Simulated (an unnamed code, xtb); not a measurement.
One start, two levels: GeH3(iBu) (intended: SMILES CC(C)[CH2][GeH3]), bond C3-H11 stretched by 0.5 A.

```xyz
17

Ge    -0.9852     1.5231    -1.0547
C      0.3842     1.0718     0.2956
C      0.5460    -0.4056     0.6489
C      1.2356    -1.1615    -0.4822
C     -0.8037    -1.0386     0.9677
H     -0.8317     2.9608    -1.4477
H     -0.9021     0.7255    -2.3173
H     -2.3815     1.3719    -0.5365
H      0.1331     1.6348     1.1998
H      1.3433     1.4658    -0.0522
H      1.4694    -0.5088     1.9481
H      0.6662    -1.0598    -1.4034
H      1.3162    -2.2200    -0.2457
H      2.2351    -0.7730    -0.6500
H     -1.4074    -1.1019     0.0600
H     -1.3437    -0.4403     1.7017
H     -0.6737    -2.0436     1.3676
```
Charge 0, spin multiplicity 1.

With GFN2-xTB (xtb 6.7.1) the first stationary point (minimum) lies 1.49 eV below the start; the intended bonds are there; point group C1.

Q: What does PBE0/def2-TZVP, restricted as run in the unnamed code give from the same start?

A: The same connectivity: the first stationary point (minimum) lies 1.78 eV below the start; the intended bonds are there; point group Cs.
Distances (Å): Ge1–C2 1.969, Ge1–H6 1.540, Ge1–H7 1.540, Ge1–H8 1.540, C2–C3 1.530, C2–H9 1.095, C2–H10 1.095, C3–C4 1.522, C3–C5 1.522, C3–H11 1.099, C4–H12 1.094, C4–H13 1.093, C4–H14 1.093, C5–H15 1.094 (the first ones only); angles (°): C2–Ge1–H6 107.9, C2–Ge1–H7 112.3, C2–Ge1–H8 112.3, H6–Ge1–H7 108.0, H6–Ge1–H8 108.0, H7–Ge1–H8 108.2, Ge1–C2–C3 118.2, Ge1–C2–H9 105.9, Ge1–C2–H10 105.9, C3–C2–H9 109.9, C3–C2–H10 109.9, H9–C2–H10 106.3, C2–C3–C4 112.3, C2–C3–C5 112.3 (the first ones only). PBE0: Another start of this set ends 0.258 eV lower at this level ([CH3][GeH2][CH](C)C; Cs). Bonds are judged by distance (1.2 times the sum of covalent radii, 1.32 for bridging hydrogen, 1.5 where pieces are held stiffly; atoms across a flat four-ring of two O, N, S or halogen bridges, and doubly bridged s-block atoms, are not joined).
